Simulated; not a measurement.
Two isomers of CH6GeSSi: A = `[SiH3][C](=S)[GeH3]`, B = `[SiH3][CH]1[S][GeH2]1`.

Gas-phase electronic energies from the program, PBE0-D4/def2-TZVP geometries. CBS: MP2 limit from def2 TZ/QZ plus the TZ coupled-cluster correction, frozen cores. DFT in def2-TZVPP. B3LYP here is the variant with VWN-RPA as its local correlation; programs differ in this. For Ge outer-core shells are correlated without core-valence functions, which leaves a few kJ/mol of doubt a bond. Scalar relativity is left out up to krypton.

A:

Z-matrix (Å, degrees):
```
Si
C 1 1.889
H 1 1.483 2 108.6
H 1 1.488 2 110.9 3 120.6
H 1 1.484 2 108.2 3 -119.6
S 2 1.619 1 117.5 3 55.1
Ge 2 1.976 1 123.7 3 -125.4
H 7 1.535 2 107.9 1 -117.1
H 7 1.534 2 107.9 1 124.0
H 7 1.539 2 110.8 1 3.3
```

B:

Z-matrix (Å, degrees):
```
Si
C 1 1.859
H 1 1.490 2 110.1
H 1 1.487 2 110.9 3 120.4
H 1 1.486 2 108.7 3 -119.6
S 2 1.864 1 113.9 3 175.8
Ge 2 1.934 1 120.0 3 95.6
H 2 1.088 1 117.0 3 -50.4
H 7 1.526 2 119.0 1 3.2
H 7 1.526 2 118.8 1 -150.0
```

Q: Which is lower in electronic energy at CCSD(T)/CBS, and by how much? (An estimate is asked.)

A: Computed: B, by 92.4 kJ/mol.

Q: Give E(B) − E(A) in kJ/mol with B2PLYP, r2SCAN-D4, CCSD/def2-TZVPP, B3LYP, CCSD(T)/def2-TZVPP, ωB97M-V, PBE0-D4. (Best estimate.)

A: the program gave: B2PLYP -82.6, r2SCAN-D4 -97.5, CCSD/def2-TZVPP -84.8, B3LYP -77.4, CCSD(T)/def2-TZVPP -83.7, ωB97M-V -93.4, PBE0-D4 -103.9. None reverses the order clearly.

Largest T1 diagnostic: 0.014.

From PBE to PBE0 (25 % exact exchange), in def2-TZVPP and without D4, E(B) − E(A) moves by −10.2 kJ/mol. In def2-TZVPP, CCSD(T) changes the Hartree–Fock value by −7.7 kJ/mol (the triples alone add +1.1 kJ/mol) and MP2 changes it by −21.7 kJ/mol.

Wall times of runs on species here (10 atoms): PBE0-D4/def2-TZVPP single point (2 runs), 4 to 4.7 s each; r2SCAN-D4/def2-TZVPP single point (2 runs), 7 to 8 s each; wB97M-V/def2-TZVPP single point (2 runs), 15 to 17 s each; PBE0-D4/def2-TZVP relaxation (2 runs), 23 to 36 s each; CCSD(T)/def2-TZVPP single point (2 runs), 2.8 to 3 min each. They ran on 4 threads of Arm Neoverse V1. The hosts were shared, and the program was a development build.
